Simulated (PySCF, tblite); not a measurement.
Parent: `[CH3:1][c:2]1[cH:3][n:4][n:5]([CH3:6])[c:7]1[CH3:8]`, C6H10N2.

The geometries are computed with GFN2-xTB (gas phase). One conformer each, not checked by frequencies here.

```tsv
coordinate of the parent	value
C1–C2	1.490 Å
C2–C3	1.403 Å
C3–N4	1.320 Å
N4–N5	1.331 Å
N5–C6	1.432 Å
N5–C7	1.355 Å
C7–C8	1.485 Å
C2–C7	1.385 Å
C1–C2–C3	127.7°
C1–C2–C7	128.0°
C3–C2–C7	104.2°
C2–C3–N4	111.3°
C3–N4–N5	105.9°
N4–N5–C6	120.6°
N4–N5–C7	112.0°
C6–N5–C7	127.4°
N5–C7–C8	122.4°
C2–C7–N5	106.5°
C2–C7–C8	131.1°
```

**Question.** How does the shared frame change in `[CH3:1][c:2]1[cH:3][n:4][n:5]([CH3:6])[c:7]1[CH:8]([CH3:9])[CH3:10]` with N5–C7–C8–C9 -105°, C8H14N2? Atoms pair as C1 = C1, C2 = C2, C3 = C3, N4 = N4, N5 = N5, C6 = C6, C7 = C7, C8 = C8 (parent first).

**Answer.** 
```json
{"parent": "C1–C2", "relative": "C1–C2", "value in the relative": "1.491 Å", "change": "+0.001"}
{"parent": "C2–C3", "relative": "C2–C3", "value in the relative": "1.403 Å", "change": "0.000"}
{"parent": "C3–N4", "relative": "C3–N4", "value in the relative": "1.318 Å", "change": "-0.002"}
{"parent": "N4–N5", "relative": "N4–N5", "value in the relative": "1.330 Å", "change": "-0.001"}
{"parent": "N5–C6", "relative": "N5–C6", "value in the relative": "1.435 Å", "change": "+0.003"}
{"parent": "N5–C7", "relative": "N5–C7", "value in the relative": "1.358 Å", "change": "+0.003"}
{"parent": "C7–C8", "relative": "C7–C8", "value in the relative": "1.497 Å", "change": "+0.012"}
{"parent": "C2–C7", "relative": "C2–C7", "value in the relative": "1.388 Å", "change": "+0.003"}
{"parent": "C1–C2–C3", "relative": "C1–C2–C3", "value in the relative": "125.6°", "change": "-2.1"}
{"parent": "C1–C2–C7", "relative": "C1–C2–C7", "value in the relative": "130.0°", "change": "+2.0"}
{"parent": "C3–C2–C7", "relative": "C3–C2–C7", "value in the relative": "104.4°", "change": "+0.2"}
{"parent": "C2–C3–N4", "relative": "C2–C3–N4", "value in the relative": "111.4°", "change": "+0.1"}
{"parent": "C3–N4–N5", "relative": "C3–N4–N5", "value in the relative": "106.0°", "change": "+0.1"}
{"parent": "N4–N5–C6", "relative": "N4–N5–C6", "value in the relative": "119.0°", "change": "-1.6"}
{"parent": "N4–N5–C7", "relative": "N4–N5–C7", "value in the relative": "112.1°", "change": "+0.1"}
{"parent": "C6–N5–C7", "relative": "C6–N5–C7", "value in the relative": "128.9°", "change": "+1.5"}
{"parent": "N5–C7–C8", "relative": "N5–C7–C8", "value in the relative": "122.0°", "change": "-0.4"}
{"parent": "C2–C7–N5", "relative": "C2–C7–N5", "value in the relative": "106.2°", "change": "-0.3"}
{"parent": "C2–C7–C8", "relative": "C2–C7–C8", "value in the relative": "131.8°", "change": "+0.7"}
```

Of the parent's bonds, C7–C8 changes most (+0.012 Å). Bonds of the relative outside the shared frame: C8–C9 1.532, C8–C10 1.530 Å. Point group Cs → C1.

**Question.** How does the shared frame change in `[CH3:1][c:2]1[cH:3][n:4][n:5]([CH3:6])[c:7]1[CH:8]=[O:9]` with N5–C7–C8–O9 0°, C6H8N2O? Atoms pair as C1 = C1, C2 = C2, C3 = C3, N4 = N4, N5 = N5, C6 = C6, C7 = C7, C8 = C8 (parent first).

**Answer.** 
```tsv
parent	relative	value in the relative	change
C1–C2	C1–C2	1.486 Å	-0.004
C2–C3	C2–C3	1.394 Å	-0.009
C3–N4	C3–N4	1.328 Å	+0.008
N4–N5	N4–N5	1.311 Å	-0.020
N5–C6	N5–C6	1.432 Å	0.000
N5–C7	N5–C7	1.365 Å	+0.010
C7–C8	C7–C8	1.439 Å	-0.046
C2–C7	C2–C7	1.403 Å	+0.018
C1–C2–C3	C1–C2–C3	127.8°	+0.1
C1–C2–C7	C1–C2–C7	128.2°	+0.2
C3–C2–C7	C3–C2–C7	104.0°	-0.2
C2–C3–N4	C2–C3–N4	111.1°	-0.2
C3–N4–N5	C3–N4–N5	106.9°	+1.0
N4–N5–C6	N4–N5–C6	120.8°	+0.2
N4–N5–C7	N4–N5–C7	111.8°	-0.2
C6–N5–C7	C6–N5–C7	127.4°	0.0
N5–C7–C8	N5–C7–C8	124.2°	+1.8
C2–C7–N5	C2–C7–N5	106.1°	-0.4
C2–C7–C8	C2–C7–C8	129.6°	-1.5
```

Of the parent's bonds, C7–C8 changes most (-0.046 Å). Bonds of the relative outside the shared frame: C8=O9 1.211 Å. Point group Cs → Cs.

Timing: of two of the runs behind this (inputs of 17 to 18 atoms), the shorter took 52 s of wall time and the longer 85 s, on one thread (processor not recorded).
